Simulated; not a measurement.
Z-matrix (Å, degrees):
```
C
C 1 1.571
B 1 1.525 2 58.3
O 1 1.403 2 116.5 3 114.4
H 1 1.092 2 110.9 3 -113.0
H 2 1.091 1 115.3 3 -105.3
H 2 1.084 1 115.8 3 119.6
F 3 1.310 1 148.3 2 164.2
H 4 0.960 1 108.4 2 -137.7
```

Total charge 0; spin multiplicity 1.

List the ωB97M-V/def2-TZVPP orbital energies in eV. (An estimate is asked.)

The calculation gave: Occupied: -678.41, -526.29, -282.61, -281.19, -189.49, -37.22, -31.56, -24.82, -19.53, -18.47, -17.34, -16.68, -16.03, -15.79, -14.29, -13.43, -11.90, -10.50, -9.40. Lowest empty: 1.18, 1.90, 2.82, 3.09, 3.74, 4.31, 5.43, 5.95.

Wall time of a run on this molecule: wB97M-V/def2-TZVPP single point, 14 s. It ran on 2 threads of Arm Neoverse V1. Shared host; development build.
